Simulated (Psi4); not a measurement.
H₆BNO₂ (SMILES N.OBO), singlet, at the geometry of the source list; BHHLYP/6-31G, TDDFT (Psi4).

Input for Psi4:
```
memory 2 GB

molecule {
0 1
B    -0.33400000   -0.16350000    0.49220000
H     0.06360000   -1.18620000    0.98790000
O    -0.07580000    1.03750000    1.20020000
H    -0.05030000    0.90520000    2.14260000
O    -1.57430000   -0.21340000   -0.17210000
H    -1.86020000   -1.10580000   -0.35670000
N     0.82180000    0.10860000   -0.89580000
H     1.46160000   -0.64770000   -1.10090000
H     1.31580000    0.94430000   -0.60640000
H     0.23160000    0.32100000   -1.69120000
symmetry c1
}

set {
  basis 6-31g
  puream true
  save_jk true
  tdscf_states [5]
  tdscf_tda false
  d_convergence 1e-8
}

energy('td-bhhlyp')
print_variables()
```

It wrote (shortened):

```
   => Loading Basis Set <=

    Name: 6-31G
    Role: ORBITAL
    Keyword: BASIS

         ---------------------------------------------------------
                                   SCF
               by Justin Turney, Rob Parrish, Andy Simmonett
                          and Daniel G. A. Smith
                              RKS Reference
         ---------------------------------------------------------

  ==> Geometry <==

    Molecular point group: c1
    Full point group: C1

    Geometry (in Angstrom), charge = 0, multiplicity = 1:

       Center              X                  Y                   Z               Mass
    ------------   -----------------  -----------------  -----------------  -----------------
         B           -0.058161317152    -0.355840433483     0.354377228157    11.009305360000
         H            0.339438682848    -1.378540433483     0.850077228157     1.007825032230
         O            0.200038682848     0.845159566517     1.062377228157    15.994914619570
         H            0.225538682848     0.712859566517     2.004777228157     1.007825032230
         O           -1.298461317152    -0.405740433483    -0.309922771843    15.994914619570
         H           -1.584361317152    -1.298140433483    -0.494522771843     1.007825032230
         N            1.097638682848    -0.083740433483    -1.033622771843    14.003074004430
         H            1.737438682848    -0.840040433483    -1.238722771843     1.007825032230
         H            1.591638682848     0.751959566517    -0.744222771843     1.007825032230
         H            0.507438682848     0.128659566517    -1.829022771843     1.007825032230

  Running in c1 symmetry.

  Rotational constants: A =      0.27597  B =      0.25176  C =      0.14931 [cm^-1]
  Rotational constants: A =   8273.32907  B =   7547.60628  C =   4476.07275 [MHz]
  Nuclear repulsion =  128.644591224258193

  Charge       = 0
  Multiplicity = 1
  Electrons    = 34
  Nalpha       = 17
  Nbeta        = 17

  ==> Algorithm <==

  SCF Algorithm Type is DF.
  DIIS enabled.
  MOM disabled.
  Fractional occupation disabled.
  Guess Type is SAD.
  Energy threshold   = 1.00e-06
  Density threshold  = 1.00e-08
  Integral threshold = 1.00e-12

  ==> Primary Basis <==

  Basis Set: 6-31G
    Blend: 6-31G
    Number of shells: 32
    Number of basis functions: 48
    Number of Cartesian functions: 48
    Spherical Harmonics?: true
    Max angular momentum: 1

  ==> DFT Potential <==

   => LibXC <=

    Version 7.1.2
    S. Lehtola, C. Steigemann, M. J. T. Oliveira, and M. A. L. Marques,  SoftwareX 7, 1–5 (2018) (10.1016/j.softx.2017.11.002)

   => Composite Functional: BHANDHLYP <=

    BHandHLYP Hyb-GGA Exchange-Correlation Functional

    A. D. Becke,  J. Chem. Phys. 98, 1372 (1993) (10.1063/1.464304)
    Defined through Gaussian implementation.

    Deriv               =              1
    GGA                 =           TRUE
    Meta                =          FALSE

    Exchange Hybrid     =           TRUE
    MP2 Hybrid          =          FALSE

   => Exchange Functionals <=

    0.5000         Becke 88

   => Exact (HF) Exchange <=

    0.5000               HF

   => Correlation Functionals <=

    1.0000   Lee, Yang & Parr

   => LibXC Density Thresholds  <==

    XC_HYB_GGA_XC_BHANDHLYP:  1.00E-15

   => Molecular Quadrature <=

    Radial Scheme          =       TREUTLER
    Pruning Scheme         =           NONE
    Nuclear Scheme         =       TREUTLER

    Blocking Scheme        =         OCTREE
    BS radius alpha        =              1
    Pruning alpha          =              1
    Radial Points          =             75
    Spherical Points       =            302
    Total Points           =         214452
    Total Blocks           =           1652
    Max Points             =            256
    Max Functions          =             48
    Weights Tolerance      =       1.00E-15

   => Loading Basis Set <=

    Name: (6-31G AUX)
    Role: JKFIT
[...]
  @DF-RKS Final Energy:  -233.54343453337830
    Total Energy =                       -233.5434345333783028
[...]
     3        A->A (1 A)       0.33225         9.04101        -233.21118       0.0172          0.0138          0.0410          0.0438
     4        A->A (1 A)       0.34082         9.27414        -233.20262       0.0116          0.0115         -0.0548         -0.0466
     5        A->A (1 A)       0.34913         9.50026        -233.19431       0.0039          0.0144          0.0471          0.0757

Contributing excitations and de-excitations
Only contributions with abs(coeff) > 1.00e-01 will be printed:

Excited State    1 (1 A):   0.31154 au   146.25 nm f = 0.0344
  Sums of squares: Xssq =  1.000613e+00; Yssq =  6.128532e-04; Xssq - Yssq =  1.000000e+00
     15a  ->  19a     0.104849 ( 1.099%)
     16a  ->  18a     0.309148 ( 9.557%)
     16a  ->  19a    -0.124789 ( 1.557%)
     16a  ->  20a    -0.196974 ( 3.880%)
     17a  ->  18a     0.817729 (66.868%)
     17a  ->  19a    -0.343396 (11.792%)

Excited State    2 (1 A):   0.32424 au   140.52 nm f = 0.0444
  Sums of squares: Xssq =  1.000722e+00; Yssq =  7.222040e-04; Xssq - Yssq =  1.000000e+00
     15a  ->  18a     0.346583 (12.012%)
     15a  ->  19a    -0.204888 ( 4.198%)
     15a  ->  20a     0.248316 ( 6.166%)
     15a  ->  21a    -0.168676 ( 2.845%)
     16a  ->  18a     0.568152 (32.280%)
     16a  ->  19a    -0.297478 ( 8.849%)
     17a  ->  18a    -0.157418 ( 2.478%)
     17a  ->  19a     0.243276 ( 5.918%)
     17a  ->  20a    -0.399751 (15.980%)
     17a  ->  21a     0.234323 ( 5.491%)

Excited State    3 (1 A):   0.33225 au   137.14 nm f = 0.0172
  Sums of squares: Xssq =  1.000512e+00; Yssq =  5.119490e-04; Xssq - Yssq =  1.000000e+00
     15a  ->  18a    -0.443754 (19.692%)
     15a  ->  19a     0.212195 ( 4.503%)
     16a  ->  18a     0.215179 ( 4.630%)
     16a  ->  19a    -0.398151 (15.852%)
     16a  ->  20a    -0.318668 (10.155%)
     16a  ->  21a     0.186169 ( 3.466%)
     17a  ->  18a    -0.427556 (18.280%)
     17a  ->  19a    -0.430071 (18.496%)

Excited State    4 (1 A):   0.34082 au   133.69 nm f = 0.0116
  Sums of squares: Xssq =  1.000616e+00; Yssq =  6.159112e-04; Xssq - Yssq =  1.000000e+00
     13a  ->  18a    -0.145288 ( 2.111%)
     14a  ->  18a    -0.155642 ( 2.422%)
     14a  ->  19a     0.131287 ( 1.724%)
     15a  ->  18a    -0.288088 ( 8.299%)
     15a  ->  19a    -0.267432 ( 7.152%)
     15a  ->  20a     0.171488 ( 2.941%)
     16a  ->  18a    -0.545543 (29.762%)
     16a  ->  19a    -0.269778 ( 7.278%)
     17a  ->  18a     0.207074 ( 4.288%)
     17a  ->  20a    -0.464940 (21.617%)
     17a  ->  21a     0.279225 ( 7.797%)

Excited State    5 (1 A):   0.34913 au   130.51 nm f = 0.0039
  Sums of squares: Xssq =  1.000547e+00; Yssq =  5.467859e-04; Xssq - Yssq =  1.000000e+00
     14a  ->  20a     0.177038 ( 3.134%)
     14a  ->  21a    -0.106657 ( 1.138%)
     15a  ->  18a     0.601908 (36.229%)
     15a  ->  19a    -0.193880 ( 3.759%)
     16a  ->  18a    -0.235045 ( 5.525%)
     16a  ->  19a     0.119737 ( 1.434%)
     17a  ->  18a    -0.221754 ( 4.917%)
     17a  ->  19a    -0.616204 (37.971%)

******************************************************************************************
**********                               WARNING                                **********
**********       The names of excited state variables changed between 1.5       **********
**********     and 1.6. For a quick solution, remove the symmetry specifier     **********
**********   from the variable name. For full details, see 'Notes on Psivars'   **********
**********                        in the documentation.                         **********
******************************************************************************************

  Variable Map:
  ----------------------------------------------------------------------------
[...]
  Array Variable Map:
  ----------------------------------------------------------------------------
[...]
[...]
```
